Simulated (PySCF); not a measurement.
**Correlation energy of Ge (germanium, neutral)**

[Ar] 3d10 4s1 4p2 4d1, one real determinant (an excited configuration). All numbers are calculated (PySCF 2.14, scalar relativity by spin-free X2C-1e, in aug-cc-pVDZ-DK). Frozen: [Ar] 3d10; 4 electrons correlated.

```json
{"level": "CCSD", "correlation energy (mhartree)": "-25.84"}
{"level": "(T)", "correlation energy (mhartree)": "-2.43"}
{"level": "CCSD(T)", "correlation energy (mhartree)": "-28.27"}
{"level": "CCSDT", "correlation energy (mhartree)": "-29.26"}
```

Diagnostics: T1 = 0.016, D1 = 0.0421, largest double amplitude 0.431.

Task: Is a single reference adequate?

Result: Not fully. The real determinant used has ⟨L²⟩ near 8 against 12 for a pure F term, so it mixes terms. The outer electron is Rydberg-like, and this basis confines it to a smaller radius and binds it less than a complete one would. A double-excitation amplitude exceeds 0.15, a sign of near-degeneracy.

The reference is one real determinant that mixes LS terms of this configuration.
